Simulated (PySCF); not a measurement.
# `[BH3-][PH+](C)C`: 4 charge schemes on one density

Compound: C2H10BP.
Z-matrix (Å and degrees, PBE0-D3(BJ)/def2-TZVP geometry), rows numbered from 1:
```
B 
P   1  1.8941
C   2  1.8107  1  114.33
C   2  1.8111  1  114.55  3   122.11
H   1  1.2163  2  102.48  3   -60.46
H   1  1.2111  2  105.92  3    58.58
H   1  1.2113  2  106.25  3  -179.67
H   2  1.4109  1  115.83  3  -118.91
H   3  1.0902  2  112.22  1  -179.19
H   3  1.0908  2  108.77  1   -57.62
H   3  1.0915  2  108.28  1    59.69
H   4  1.0914  2  108.22  1   -55.87
H   4  1.0907  2  108.87  1    61.45
H   4  1.0910  2  112.20  1  -176.91
```

Density: PBE0/pcSseg-2 (PySCF); schemes: Mulliken, IAO, Hirshfeld and ESP-fitted. Isolated species at its PBE0-D3(BJ)/def2-TZVP geometry, gas phase.

Question: Tabulate the Mulliken, IAO, Hirshfeld and ESP-fitted charges.

Answer: In e:

```json
{"atom": "B1", "environment": "four-coordinate boron", "Mulliken": "-0.253", "IAO": "-0.696", "Hirshfeld": "-0.171", "ESP-fitted": "-0.361"}
{"atom": "P2", "environment": "phosphorus bonded to B, 2 C and H", "Mulliken": "+0.372", "IAO": "+0.978", "Hirshfeld": "+0.347", "ESP-fitted": "+0.665"}
{"atom": "C3", "environment": "sp3 carbon bound to phosphorus", "Mulliken": "-0.145", "IAO": "-0.657", "Hirshfeld": "-0.155", "ESP-fitted": "-0.631"}
{"atom": "C4", "environment": "sp3 carbon bound to phosphorus", "Mulliken": "-0.146", "IAO": "-0.657", "Hirshfeld": "-0.155", "ESP-fitted": "-0.654"}
{"atom": "H5", "environment": "B–H hydrogen", "Mulliken": "-0.058", "IAO": "+0.006", "Hirshfeld": "-0.082", "ESP-fitted": "-0.040"}
{"atom": "H6", "environment": "B–H hydrogen", "Mulliken": "-0.064", "IAO": "+0.012", "Hirshfeld": "-0.083", "ESP-fitted": "-0.057"}
{"atom": "H7", "environment": "B–H hydrogen", "Mulliken": "-0.064", "IAO": "+0.013", "Hirshfeld": "-0.083", "ESP-fitted": "-0.056"}
{"atom": "H8", "environment": "P–H hydrogen", "Mulliken": "-0.024", "IAO": "-0.042", "Hirshfeld": "+0.008", "ESP-fitted": "-0.021"}
{"atom": "H9", "environment": "methyl hydrogen", "Mulliken": "+0.054", "IAO": "+0.165", "Hirshfeld": "+0.056", "ESP-fitted": "+0.179"}
{"atom": "H10", "environment": "methyl hydrogen", "Mulliken": "+0.077", "IAO": "+0.181", "Hirshfeld": "+0.066", "ESP-fitted": "+0.190"}
{"atom": "H11", "environment": "methyl hydrogen", "Mulliken": "+0.061", "IAO": "+0.176", "Hirshfeld": "+0.064", "ESP-fitted": "+0.199"}
{"atom": "H12", "environment": "methyl hydrogen", "Mulliken": "+0.063", "IAO": "+0.176", "Hirshfeld": "+0.064", "ESP-fitted": "+0.204"}
{"atom": "H13", "environment": "methyl hydrogen", "Mulliken": "+0.076", "IAO": "+0.180", "Hirshfeld": "+0.066", "ESP-fitted": "+0.196"}
{"atom": "H14", "environment": "methyl hydrogen", "Mulliken": "+0.052", "IAO": "+0.164", "Hirshfeld": "+0.056", "ESP-fitted": "+0.186"}
```

Mean size of the charges over all atoms: IAO 0.293 e, ESP-fitted 0.260 e, Mulliken 0.108 e, Hirshfeld 0.104 e. Each set sums to the total charge, 0, to within 0.001 e. The IAO scheme projects the occupied orbitals on a minimal set of polarised atomic orbitals and counts the electrons in each atom's part of it. The ESP scheme is a least-squares fit of atom-centred charges to the potential on four shells outside the van der Waals surface, with the total charge fixed.

Lowest charge. The schemes don't all agree: Mulliken B1 (-0.253); IAO B1 (-0.696); Hirshfeld B1 (-0.171); ESP-fitted C4 (-0.654).

Highest charge. All schemes agree: Mulliken P2 (+0.372); IAO P2 (+0.978); Hirshfeld P2 (+0.347); ESP-fitted P2 (+0.665).

Question: How many electrons does the Hirshfeld scheme count on P2?

Answer: Z − q = 15 − (+0.347) = 14.653.

Question: Sum the charges by element, for elements with more than one atom.

Answer: 
```
element  atoms  Mulliken     IAO  Hirshfeld  ESP-fitted
      C      2    -0.291  -1.315     -0.311      -1.285
      H     10    +0.173  +1.033     +0.134      +0.981
```

Question: How closely do the schemes follow one another over all atoms?

Answer: Correlation coefficient and root-mean-square difference: Mulliken with Hirshfeld 0.98, 0.027 e; IAO with ESP-fitted 0.97, 0.127 e; Mulliken with IAO 0.95, 0.290 e; IAO with Hirshfeld 0.93, 0.302 e; Hirshfeld with ESP-fitted 0.92, 0.226 e; Mulliken with ESP-fitted 0.90, 0.222 e.

The PBE0/pcSseg-2 NMR shielding run behind this (14 atoms in its input) took 32 s (wall time) on one thread of Arm Neoverse V1, with a peak memory of 1.2 GiB. The host was shared with other jobs.
